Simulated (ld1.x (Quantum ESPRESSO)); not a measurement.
# Scattering properties, PAW potential for nickel

```
Element                 : nickel (Ni)
Generator               : ld1.x (Quantum ESPRESSO) 7.5
Type                    : PAW
Functional              : PBE
Relativity              : scalar-relativistic
Frozen core             : [Ne]
Valence charge          : 18
Reference configuration : 3s2 3p6 3d8 4s0 4p0 (charge +2)
Partial waves           : 3s (bound): rcut 1.00, rcutus 1.15 bohr; 4s (bound, empty): rcut 1.00, rcutus 1.15 bohr; 3p (bound): rcut 1.20, rcutus 1.60 bohr; 4p (bound, empty): rcut 1.20, rcutus 1.60 bohr; 3d (bound): rcut 1.00, rcutus 1.30 bohr; 3d channel at -1.2 Ry: rcut 1.00, rcutus 1.30 bohr
Local potential         : all-electron potential smoothed inside 1.50 bohr (lloc = -1)
Core correction         : Bessel-smoothed model core inside 0.85 bohr
Augmentation charge     : PSQ, radius 0.90 bohr
```

The phase is arctan(r·u′/u) with u = r·R(r), unwrapped; energies in Ry, scanned from -12 to 5 Ry. A pole is an energy at which the radial function vanishes at the test radius. The pseudo phase is shifted by a multiple of π to meet the all-electron one at the reference energy, and phase errors are pseudo minus all-electron; the curves can meet again beyond the range given. Levels narrower than the energy grid can be missing from the lists of poles.

```
channel  radius (bohr)  reference energy (Ry)  poles, all-electron  poles, pseudo  unbroken range about the reference energy with phases within 0.05 rad  phase error 1 Ry above the reference energy (rad)
      s           1.75                  -1.59                -9.49          -9.49                                                        the whole range                                             -0.000
      p           1.75                  -1.10                -6.49          -6.49                                                        the whole range                                             +0.005
      d           1.75                  -2.08                -1.55          -1.55                                                        the whole range                                             -0.000
```

Phases in the p channel:

```tsv
E (Ry)	all-electron	pseudo
-12.00	1.381	1.383
-11.52	1.375	1.377
-11.04	1.369	1.371
-10.56	1.361	1.363
-10.08	1.353	1.355
-9.60	1.342	1.345
-9.12	1.329	1.332
-8.64	1.312	1.315
-8.16	1.286	1.289
-7.68	1.238	1.240
-7.20	1.076	1.080
-6.72	-1.236	-1.236
-6.24	-1.675	-1.674
-5.76	-1.750	-1.749
-5.28	-1.790	-1.788
-4.80	-1.819	-1.817
-4.32	-1.847	-1.845
-3.84	-1.875	-1.873
-3.36	-1.907	-1.905
-2.88	-1.944	-1.943
-2.40	-1.991	-1.990
-1.92	-2.051	-2.050
-1.44	-2.133	-2.133
-0.96	-2.251	-2.250
-0.48	-2.429	-2.428
0.00	-2.710	-2.704
0.48	-3.123	-3.104
0.96	-3.580	-3.550
1.44	-3.936	-3.901
1.92	-4.166	-4.133
2.40	-4.314	-4.282
2.88	-4.413	-4.383
3.36	-4.484	-4.455
3.84	-4.537	-4.508
4.32	-4.579	-4.550
4.80	-4.612	-4.583
```

The calculation behind this took 1.6 s of wall time on one thread (processor not recorded).
